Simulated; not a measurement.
Molecular dynamics of Cl$_{2}$GaH$_{3}$

Input:

```yaml
crystal:
  periodic: [false, false, false]
  atoms:
    - { symbol: Ga, position_ang: [-0.023978, -0.375246, -0.114604] }
    - { symbol: Cl, position_ang: [-0.1132, 0.038298, 2.357621] }
    - { symbol: H, position_ang: [1.374766, 0.053134, -0.648359] }
    - { symbol: Cl, position_ang: [-1.917661, 0.206555, -0.974389] }
    - { symbol: H, position_ang: [-0.167725, -1.900727, 0.62499] }
    - { symbol: H, position_ang: [-0.175703, -1.276816, 1.593141] }
basis:
  gaussian: { orbitals: def2-SVP }
hamiltonian:
  xc: pbe
md:
  timestep: 0.5
  n_steps: 200
  ensemble: nve
  temperature: 300.0
  initial_velocities: maxwell_boltzmann
  seed: 7425
```

Launched with:

```bash
$ dft run input.yaml --threads 1 --pin off --max-ram 2048MiB --backend cpu --events-out ev --progress --plain --runs-dir out
```

It starts at the highest image of a converged band, a first-order saddle point between two minima.

Output, in part (one step line in 3, the closing report, with atoms numbered from 0):

```
md step     0: t =     0.00 fs  T =   300.0 K  F+E_penalty+E_count = -77440.16157691 eV  E_kin = 0.155112 eV  conserved = -77440.00646492 eV  (24 SCF iters)
md step     3: t =     1.50 fs  T =   268.0 K  F+E_penalty+E_count = -77440.14496595 eV  E_kin = 0.138585 eV  conserved = -77440.00638082 eV  (27 SCF iters)
md step     6: t =     3.00 fs  T =   194.9 K  F+E_penalty+E_count = -77440.10695009 eV  E_kin = 0.100761 eV  conserved = -77440.00618938 eV  (27 SCF iters)
md step     9: t =     4.50 fs  T =   131.1 K  F+E_penalty+E_count = -77440.07380384 eV  E_kin = 0.067778 eV  conserved = -77440.00602569 eV  (28 SCF iters)
md step    12: t =     6.00 fs  T =   119.2 K  F+E_penalty+E_count = -77440.06765805 eV  E_kin = 0.061639 eV  conserved = -77440.00601909 eV  (28 SCF iters)
md step    15: t =     7.50 fs  T =   160.8 K  F+E_penalty+E_count = -77440.08933555 eV  E_kin = 0.083157 eV  conserved = -77440.00617873 eV  (28 SCF iters)
md step    18: t =     9.00 fs  T =   215.1 K  F+E_penalty+E_count = -77440.11757385 eV  E_kin = 0.111206 eV  conserved = -77440.00636778 eV  (28 SCF iters)
md step    21: t =    10.50 fs  T =   233.4 K  F+E_penalty+E_count = -77440.12711772 eV  E_kin = 0.120682 eV  conserved = -77440.00643528 eV  (28 SCF iters)
md step    24: t =    12.00 fs  T =   199.3 K  F+E_penalty+E_count = -77440.10934874 eV  E_kin = 0.103025 eV  conserved = -77440.00632373 eV  (28 SCF iters)
md step    27: t =    13.50 fs  T =   142.9 K  F+E_penalty+E_count = -77440.07999086 eV  E_kin = 0.073883 eV  conserved = -77440.00610737 eV  (27 SCF iters)
md step    30: t =    15.00 fs  T =   120.0 K  F+E_penalty+E_count = -77440.06801881 eV  E_kin = 0.062041 eV  conserved = -77440.00597806 eV  (27 SCF iters)
md step    33: t =    16.50 fs  T =   162.2 K  F+E_penalty+E_count = -77440.08996064 eV  E_kin = 0.083879 eV  conserved = -77440.00608118 eV  (28 SCF iters)
md step    36: t =    18.00 fs  T =   242.9 K  F+E_penalty+E_count = -77440.13192949 eV  E_kin = 0.125575 eV  conserved = -77440.00635429 eV  (25 SCF iters)
md step    39: t =    19.50 fs  T =   292.9 K  F+E_penalty+E_count = -77440.15809112 eV  E_kin = 0.151467 eV  conserved = -77440.00662438 eV  (27 SCF iters)
md step    42: t =    21.00 fs  T =   252.5 K  F+E_penalty+E_count = -77440.13714599 eV  E_kin = 0.130547 eV  conserved = -77440.00659902 eV  (27 SCF iters)
md step    45: t =    22.50 fs  T =   150.8 K  F+E_penalty+E_count = -77440.08395744 eV  E_kin = 0.077952 eV  conserved = -77440.00600580 eV  (27 SCF iters)
md step    48: t =    24.00 fs  T =   136.3 K  F+E_penalty+E_count = -77440.07626085 eV  E_kin = 0.070469 eV  conserved = -77440.00579166 eV  (28 SCF iters)
md step    51: t =    25.50 fs  T =   253.2 K  F+E_penalty+E_count = -77440.13738390 eV  E_kin = 0.130892 eV  conserved = -77440.00649180 eV  (28 SCF iters)
md step    54: t =    27.00 fs  T =   342.6 K  F+E_penalty+E_count = -77440.18389879 eV  E_kin = 0.177116 eV  conserved = -77440.00678270 eV  (27 SCF iters)
md step    57: t =    28.50 fs  T =   318.9 K  F+E_penalty+E_count = -77440.17134928 eV  E_kin = 0.164881 eV  conserved = -77440.00646869 eV  (28 SCF iters)
md step    60: t =    30.00 fs  T =   251.0 K  F+E_penalty+E_count = -77440.13584453 eV  E_kin = 0.129801 eV  conserved = -77440.00604391 eV  (28 SCF iters)
md step    63: t =    31.50 fs  T =   248.1 K  F+E_penalty+E_count = -77440.13414369 eV  E_kin = 0.128291 eV  conserved = -77440.00585236 eV  (27 SCF iters)
md step    66: t =    33.00 fs  T =   356.3 K  F+E_penalty+E_count = -77440.19038282 eV  E_kin = 0.184201 eV  conserved = -77440.00618150 eV  (27 SCF iters)
md step    69: t =    34.50 fs  T =   487.9 K  F+E_penalty+E_count = -77440.25921909 eV  E_kin = 0.252251 eV  conserved = -77440.00696858 eV  (24 SCF iters)
md step    72: t =    36.00 fs  T =   473.5 K  F+E_penalty+E_count = -77440.25172485 eV  E_kin = 0.244813 eV  conserved = -77440.00691187 eV  (24 SCF iters)
md step    75: t =    37.50 fs  T =   374.3 K  F+E_penalty+E_count = -77440.19910501 eV  E_kin = 0.193529 eV  conserved = -77440.00557649 eV  (25 SCF iters)
md step    78: t =    39.00 fs  T =   460.6 K  F+E_penalty+E_count = -77440.24459799 eV  E_kin = 0.238153 eV  conserved = -77440.00644545 eV  (24 SCF iters)
md step    81: t =    40.50 fs  T =   565.1 K  F+E_penalty+E_count = -77440.29936555 eV  E_kin = 0.292164 eV  conserved = -77440.00720149 eV  (24 SCF iters)
md step    84: t =    42.00 fs  T =   496.1 K  F+E_penalty+E_count = -77440.26292953 eV  E_kin = 0.256484 eV  conserved = -77440.00644523 eV  (24 SCF iters)
md step    87: t =    43.50 fs  T =   404.9 K  F+E_penalty+E_count = -77440.21518962 eV  E_kin = 0.209364 eV  conserved = -77440.00582531 eV  (24 SCF iters)
md step    90: t =    45.00 fs  T =   449.0 K  F+E_penalty+E_count = -77440.23809858 eV  E_kin = 0.232157 eV  conserved = -77440.00594190 eV  (24 SCF iters)
md step    93: t =    46.50 fs  T =   593.3 K  F+E_penalty+E_count = -77440.31367640 eV  E_kin = 0.306772 eV  conserved = -77440.00690489 eV  (24 SCF iters)
md step    96: t =    48.00 fs  T =   610.9 K  F+E_penalty+E_count = -77440.32329473 eV  E_kin = 0.315858 eV  conserved = -77440.00743685 eV  (24 SCF iters)
md step    99: t =    49.50 fs  T =   449.6 K  F+E_penalty+E_count = -77440.23799817 eV  E_kin = 0.232461 eV  conserved = -77440.00553716 eV  (24 SCF iters)
md step   102: t =    51.00 fs  T =   500.6 K  F+E_penalty+E_count = -77440.26497995 eV  E_kin = 0.258821 eV  conserved = -77440.00615855 eV  (24 SCF iters)
md step   105: t =    52.50 fs  T =   649.4 K  F+E_penalty+E_count = -77440.34335783 eV  E_kin = 0.335790 eV  conserved = -77440.00756783 eV  (24 SCF iters)
md step   108: t =    54.00 fs  T =   571.0 K  F+E_penalty+E_count = -77440.30181630 eV  E_kin = 0.295214 eV  conserved = -77440.00660202 eV  (24 SCF iters)
md step   111: t =    55.50 fs  T =   441.7 K  F+E_penalty+E_count = -77440.23414992 eV  E_kin = 0.228371 eV  conserved = -77440.00577884 eV  (24 SCF iters)
md step   114: t =    57.00 fs  T =   469.4 K  F+E_penalty+E_count = -77440.24863644 eV  E_kin = 0.242681 eV  conserved = -77440.00595572 eV  (24 SCF iters)
md step   117: t =    58.50 fs  T =   606.2 K  F+E_penalty+E_count = -77440.32045104 eV  E_kin = 0.313411 eV  conserved = -77440.00704038 eV  (24 SCF iters)
md step   120: t =    60.00 fs  T =   601.3 K  F+E_penalty+E_count = -77440.31820222 eV  E_kin = 0.310910 eV  conserved = -77440.00729176 eV  (24 SCF iters)
md step   123: t =    61.50 fs  T =   459.6 K  F+E_penalty+E_count = -77440.24297113 eV  E_kin = 0.237616 eV  conserved = -77440.00535533 eV  (24 SCF iters)
md step   126: t =    63.00 fs  T =   554.6 K  F+E_penalty+E_count = -77440.29334873 eV  E_kin = 0.286749 eV  conserved = -77440.00659983 eV  (24 SCF iters)
md step   129: t =    64.50 fs  T =   656.7 K  F+E_penalty+E_count = -77440.34709116 eV  E_kin = 0.339555 eV  conserved = -77440.00753638 eV  (24 SCF iters)
md step   132: t =    66.00 fs  T =   526.0 K  F+E_penalty+E_count = -77440.27833331 eV  E_kin = 0.271988 eV  conserved = -77440.00634565 eV  (24 SCF iters)
md step   135: t =    67.50 fs  T =   406.4 K  F+E_penalty+E_count = -77440.21578382 eV  E_kin = 0.210147 eV  conserved = -77440.00563659 eV  (24 SCF iters)
md step   138: t =    69.00 fs  T =   479.8 K  F+E_penalty+E_count = -77440.25416405 eV  E_kin = 0.248098 eV  conserved = -77440.00606634 eV  (24 SCF iters)
md step   141: t =    70.50 fs  T =   633.1 K  F+E_penalty+E_count = -77440.33466813 eV  E_kin = 0.327347 eV  conserved = -77440.00732132 eV  (24 SCF iters)
md step   144: t =    72.00 fs  T =   586.5 K  F+E_penalty+E_count = -77440.31038933 eV  E_kin = 0.303232 eV  conserved = -77440.00715695 eV  (24 SCF iters)
md step   147: t =    73.50 fs  T =   434.7 K  F+E_penalty+E_count = -77440.23001520 eV  E_kin = 0.224750 eV  conserved = -77440.00526521 eV  (24 SCF iters)
md step   150: t =    75.00 fs  T =   536.9 K  F+E_penalty+E_count = -77440.28452100 eV  E_kin = 0.277618 eV  conserved = -77440.00690284 eV  (24 SCF iters)
md step   153: t =    76.50 fs  T =   591.9 K  F+E_penalty+E_count = -77440.31332937 eV  E_kin = 0.306019 eV  conserved = -77440.00731021 eV  (24 SCF iters)
md step   156: t =    78.00 fs  T =   455.0 K  F+E_penalty+E_count = -77440.24139798 eV  E_kin = 0.235260 eV  conserved = -77440.00613800 eV  (24 SCF iters)
md step   159: t =    79.50 fs  T =   376.6 K  F+E_penalty+E_count = -77440.20041173 eV  E_kin = 0.194706 eV  conserved = -77440.00570621 eV  (24 SCF iters)
md step   162: t =    81.00 fs  T =   469.6 K  F+E_penalty+E_count = -77440.24912784 eV  E_kin = 0.242783 eV  conserved = -77440.00634488 eV  (24 SCF iters)
md step   165: t =    82.50 fs  T =   569.8 K  F+E_penalty+E_count = -77440.30210065 eV  E_kin = 0.294588 eV  conserved = -77440.00751227 eV  (24 SCF iters)
md step   168: t =    84.00 fs  T =   440.6 K  F+E_penalty+E_count = -77440.23446942 eV  E_kin = 0.227799 eV  conserved = -77440.00666996 eV  (24 SCF iters)
md step   171: t =    85.50 fs  T =   319.4 K  F+E_penalty+E_count = -77440.17035152 eV  E_kin = 0.165124 eV  conserved = -77440.00522775 eV  (24 SCF iters)
md step   174: t =    87.00 fs  T =   473.9 K  F+E_penalty+E_count = -77440.25233334 eV  E_kin = 0.245044 eV  conserved = -77440.00728927 eV  (24 SCF iters)
md step   177: t =    88.50 fs  T =   500.7 K  F+E_penalty+E_count = -77440.26605057 eV  E_kin = 0.258857 eV  conserved = -77440.00719386 eV  (24 SCF iters)
md step   180: t =    90.00 fs  T =   348.8 K  F+E_penalty+E_count = -77440.18634453 eV  E_kin = 0.180331 eV  conserved = -77440.00601370 eV  (25 SCF iters)
md step   183: t =    91.50 fs  T =   285.2 K  F+E_penalty+E_count = -77440.15313985 eV  E_kin = 0.147435 eV  conserved = -77440.00570454 eV  (25 SCF iters)
md step   186: t =    93.00 fs  T =   390.5 K  F+E_penalty+E_count = -77440.20838245 eV  E_kin = 0.201889 eV  conserved = -77440.00649388 eV  (25 SCF iters)
md step   189: t =    94.50 fs  T =   467.9 K  F+E_penalty+E_count = -77440.24945177 eV  E_kin = 0.241903 eV  conserved = -77440.00754840 eV  (24 SCF iters)
md step   192: t =    96.00 fs  T =   329.1 K  F+E_penalty+E_count = -77440.17628959 eV  E_kin = 0.170141 eV  conserved = -77440.00614849 eV  (24 SCF iters)
md step   195: t =    97.50 fs  T =   299.9 K  F+E_penalty+E_count = -77440.16069537 eV  E_kin = 0.155059 eV  conserved = -77440.00563650 eV  (25 SCF iters)
md step   198: t =    99.00 fs  T =   470.2 K  F+E_penalty+E_count = -77440.25068908 eV  E_kin = 0.243092 eV  conserved = -77440.00759707 eV  (24 SCF iters)
md step   200: t =   100.00 fs  T =   472.7 K  F+E_penalty+E_count = -77440.25170315 eV  E_kin = 0.244395 eV  conserved = -77440.00730794 eV  (25 SCF iters)
Total energy: -77440.25174094 eV, -2845.8767605915 hartree
Atom 0 at    -0.018124    -0.433840    -0.317218 Å, force    -0.583878     0.481592     0.052695 eV/Å
Atom 1 at    -0.053493     0.089390     2.822924 Å, force     0.068581    -0.337954     0.439731 eV/Å
Atom 2 at     1.050579     0.673740     0.006391 Å, force    -0.066238    -0.009701    -0.199551 eV/Å
Atom 3 at    -1.993226     0.242920    -1.097005 Å, force     0.562827    -0.072995     0.202546 eV/Å
Atom 4 at     0.008614    -1.972564    -0.208515 Å, force     0.134441    -0.408316    -0.003731 eV/Å
Atom 5 at     0.124924    -0.848428     3.734769 Å, force    -0.115732     0.347374    -0.491691 eV/Å
Dipole moment:     0.441534    -0.294421     0.560696 e Å
```

All steps were run. The conserved energy stayed within 0.22 meV per atom of its start (net change -0.14 meV per atom), so the integration is sound. The kinetic energy rose, since the run started high on the potential surface and went downhill. It ends in pieces (ClGaH2 + ClH), so much of that is their flight and rotation, not heat. A run of 0.1 ps of so small a system gives no equilibrium averages. The orbitals stay closed-shell, which can raise the energy where a bond breaks towards radicals; this wasn't checked here.

Between its relaxed ends the band would form Ga1–H5, Cl2–H6 and break H5–H6. These pairs go: Ga1–H5 1.70 → 1.54 Å, Cl2–H6 1.52 → 1.32 Å, H5–H6 1.15 → 4.10 Å. In the last frame they stand as after the step (other bonds may differ from the relaxed reactants and products). Also parted: Ga1–Cl2 2.51 → 3.18 Å. It ends as ClGaH2 + ClH. Pairs count as bonded within 1.25 times the sum of covalent radii (0.12 Å more for H–H).

Last frame:

```xyz
6
Properties=species:S:1:pos:R:3
Ga -0.018 -0.434 -0.317
Cl -0.053 0.089 2.823
H 1.051 0.674 0.006
Cl -1.993 0.243 -1.097
H 0.009 -1.973 -0.208
H 0.125 -0.848 3.735
```

The run took 7 min on 1 thread of Arm Neoverse V1 (shared host), peak memory 0.12 GiB.
